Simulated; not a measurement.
`C[SiH](Cl)S[SiH2]Cl` + `CC(F)=[Se]` → `C[SiH](C)S[SiH2]Cl` + `FC(Cl)=[Se]`  (redistribution)

Gas-phase electronic energies from the program, PBE0-D4/def2-TZVP geometries. CCSD(T)/CBS is the MP2 limit (def2-TZVPP, def2-QZVPP) plus CCSD(T) − MP2 in def2-TZVPP, frozen cores. DFT in def2-TZVPP. B3LYP here is the variant with VWN-RPA as its local correlation; programs differ in this. For Se outer-core shells are correlated without core-valence functions, which leaves a few kJ/mol of doubt a bond. Scalar relativity is left out up to krypton. Each species was taken in one conformer, which may not be the lowest.

| level | ΔE (kcal/mol) | difference from CCSD(T)/CBS |
| --- | --- | --- |
| PBE-D4 | 30.3 | -4.4 |
| r2SCAN-D4 | 32.6 | -2.1 |
| PBE0-D4 | 33.0 | -1.7 |
| B3LYP-D4 | 33.1 | -1.6 |
| ωB97X-V | 34.3 | -0.4 |
| ωB97M-V | 34.1 | -0.6 |
| B2PLYP | 34.1 | -0.6 |
| PBE | 30.8 | -3.9 |
| r2SCAN | 32.9 | -1.8 |
| PBE0 | 33.4 | -1.3 |
| B3LYP | 33.8 | -0.9 |
| HF/def2-TZVPP | 40.9 | 6.2 |
| MP2/def2-TZVPP | 33.6 | -1.1 |
| SCS-MP2/def2-TZVPP | 34.0 | -0.7 |
| CCSD/def2-TZVPP | 35.2 | 0.5 |
| CCSD(T)/def2-TZVPP | 33.9 | -0.8 |
| HF/def2-QZVPP | 41.0 | 6.3 |
| MP2/def2-QZVPP | 34.1 | -0.6 |
| SCS-MP2/def2-QZVPP | 34.6 | -0.1 |
| HF/CBS(def2) | 41.0 | 6.3 |
| MP2/CBS(def2) | 34.4 | -0.3 |
| CCSD/CBS(def2) | 35.9 | 1.2 |
| CCSD(T)/CBS | 34.7 | 0 |

Largest T1 diagnostic among the species: 0.015.

From PBE to PBE0 (25 % exact exchange), in def2-TZVPP and without D4, ΔE moves by +2.6 kcal/mol. In def2-TZVPP, CCSD(T) changes the Hartree–Fock value by −7.0 kcal/mol (the triples alone add −1.3 kcal/mol) and MP2 changes it by −7.3 kcal/mol.

CCSD(T)/CBS has its own doubt, a few kJ/mol and more with outer-core shells, so smaller differences from it don't rank the levels.

Wall-clock times of runs on species here (4 to 15 atoms): PBE-D4/def2-TZVPP single point (4 runs), 1 to 11 s each on 2 threads, plus one NVIDIA H100 GPU for 2 of the runs; PBE0-D4/def2-TZVP vibrational analysis (2 runs), 33 s to 2.1 min each on 2 threads. They ran on various AMD EPYC, Arm Neoverse and Intel Xeon processors. The hosts and some GPUs were shared, so the times are rough. The program was a development build.
